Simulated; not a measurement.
`BN([SiH2][SiH3])c1ccccc1`, relaxed with RKS PBE0-D4/def2-TZVP in the Gaussian-basis code of the program from a PBE-D4/def2-SVP geometry. The force threshold is 0.005 eV/Å; the program also tests the step.

Total charge 0; spin multiplicity 1.

Start:

```xyz
22

B    -0.790   -1.209   -2.381
N    -0.819   -0.541   -1.132
Si   -2.285   -0.601   -0.077
Si   -1.594   -1.003    2.142
C     0.313    0.166   -0.613
C     0.152    1.446   -0.042
C     1.255    2.129    0.491
C     2.531    1.548    0.459
C     2.695    0.274   -0.107
C     1.596   -0.418   -0.633
H    -1.774   -1.826   -2.742
H     0.211   -1.144   -3.069
H    -3.057    0.693   -0.157
H    -3.161   -1.701   -0.600
H    -0.540   -2.079    2.144
H    -2.775   -1.479    2.949
H    -1.036    0.236    2.788
H    -0.842    1.917   -0.038
H     1.112    3.130    0.927
H     3.395    2.085    0.878
H     3.691   -0.196   -0.130
H     1.719   -1.425   -1.058
```

```
        step  energy (eV)  largest force (eV/Å)  largest move (Å)
           1  -24326.9360                 0.559             0.000
           2  -24327.0436                 0.380             0.040
           3  -24327.0540                 0.103             0.017
           4  -24327.0543                 0.028             0.011
           5  -24327.0545                 0.010             0.005
           6  -24327.0545                 0.005             0.004
           7  -24327.0546                 0.008             0.007
8 (rejected)  -24327.0539                 0.078             0.008
           9  -24327.0546                 0.002             0.004
          10  -24327.0546                 0.002             0.008
          11  -24327.0546                 0.004             0.007
```

End:

```xyz
22

B    -0.781   -1.186   -2.359
N    -0.812   -0.535   -1.116
Si   -2.242   -0.598   -0.076
Si   -1.582   -1.015    2.135
C     0.313    0.169   -0.606
C     0.155    1.439   -0.058
C     1.246    2.116    0.464
C     2.504    1.537    0.442
C     2.664    0.271   -0.104
C     1.576   -0.413   -0.618
H    -1.750   -1.788   -2.718
H     0.204   -1.119   -3.036
H    -3.003    0.683   -0.139
H    -3.115   -1.676   -0.599
H    -0.550   -2.086    2.159
H    -2.768   -1.475    2.909
H    -1.035    0.202    2.789
H    -0.824    1.905   -0.058
H     1.108    3.106    0.885
H     3.357    2.067    0.850
H     3.642   -0.194   -0.120
H     1.693   -1.409   -1.027
```

It took 34 s on 4 threads of an AMD EPYC 7R13 on a shared host and a share of an NVIDIA H100 80 GB, with 1.1 GiB of host memory at the peak.
